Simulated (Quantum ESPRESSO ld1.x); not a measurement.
Valence configurations of Lr+ (all share [Rn]). Calculated with ld1.x of Quantum ESPRESSO 7.5: scalar-relativistic Kohn-Sham, PBE, spin-unpolarised, spherical densities, point nucleus. Energies are relative to 5f14 7s2; eigenvalues in eV.

valence               E (eV)    e(5f)    e(6d)   e(7p)    e(7s)
5f14 7s2               0.000  -19.717        -       -  -11.472
5f14 7s1.5 7p0.5       2.793  -20.703        -  -6.405  -12.059
5f14 6d1 7s1           3.531  -18.532   -7.348       -  -10.966
5f14 7s1 7p1           5.648  -21.661        -  -6.840  -12.612
5f13.5 7s2 7p0.5       7.806  -24.094        -  -6.749  -12.803
5f14 7p2              11.526  -23.500        -  -7.630        -
5f13 6d1 7s2          13.714  -25.075   -9.461       -  -12.332
5f13 6d2 7s1          16.699  -23.691   -8.654       -  -11.759
5f12.5 6d1 7s2 7p0.5  24.037  -29.462  -11.319  -7.050  -13.575
5f12.5 7s2 7p1.5      28.927  -32.994        -  -8.174  -15.282

NIST lists [Rn] 5f14 7s2 as the ground configuration; this level of theory agrees among the configurations tried. The energies are those of spherical spin-averaged densities, not of single terms.

Run times: 10 timed runs behind this took 0.81 to 1.5 s of wall time each (median 1.1 s), on one thread (processor not recorded).
